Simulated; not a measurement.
The numbers below are computed, except where a source is named.
Species: Db12+. Configuration: [Rn] 5f7 (the NIST ground configuration).

Level of theory: scalar-relativistic Kohn-Sham, PBE, spin-unpolarised, spherical densities, point nucleus (a radial shooting solver on a logarithmic mesh with Libxc functionals).

Energy parts (hartree):
part                        energy
total                  -39475.2097
kinetic                 50189.2053
electron-nucleus      -102592.8341
Hartree                 13522.5834
exchange-correlation     -594.1643

Orbitals (lengths in bohr, moments of r in powers of bohr; <r^-3> diverges for s and p1/2):
orbital  occ.  eigenvalue (hartree)       <r^4>   <1/r>      <r>  <r^-3>
1s          2             -5975.918   9.180e-08   162.0  0.01100       -
2s          2             -1186.498  0.00001169   38.15  0.04618       -
2p          6             -927.4784  0.00001276   28.72  0.04521   85530
3s          2             -318.3475   0.0004134   13.77   0.1199       -
3p          6             -248.6095   0.0005656   11.20   0.1279   21900
3d         10             -201.1916   0.0004478   10.19   0.1173    2101
4s          2             -93.66125    0.007850   6.028   0.2565       -
4p          6             -71.05155     0.01200   5.043   0.2833    6176
4d         10             -52.97120     0.01461   4.536   0.2924   553.9
4f         14             -35.32154     0.01395   4.194   0.2799   129.4
5s          2             -28.92901      0.1178   2.836   0.5111       -
5p          6             -21.47453      0.2014   2.379   0.5818    1712
5d         10             -14.97179      0.3388   2.044   0.6545   136.1
5f          7              -8.81683      0.7475   1.660   0.7754   23.57
6s          2             -10.49621       1.717   1.355    1.007       -
6p          6              -8.20720       3.197   1.128    1.176   436.1
6d          0              -6.10813       6.469  0.9345    1.397   31.79
7s          0              -5.27339       17.49  0.7357    1.817       -

The highest occupied level is 6p at -223.33 eV. Summed over all electrons, <r^2> = 27.25 bohr^2, which gives a Langevin (diamagnetic) susceptibility term of -21.6 x 10^-6 cm^3/mol. The density falls to 0.001 e/bohr^3 at r = 2.42 bohr. For comparison, the ionisation energy in NIST's Atomic Spectra Database is 254 eV (theoretical). In exact Kohn-Sham theory the highest level is minus the ionisation energy, but local and semilocal functionals leave it too shallow, through self-interaction and a potential that decays too fast; potentials with the right tail come closer.

Beside tabulated values, note that spin-unpolarised runs miss the spin-polarisation part of the exchange energy of open shells, and scalar-relativistic runs lack spin-orbit coupling.

The run behind this took 0.27 s of wall time on one thread (processor not recorded).
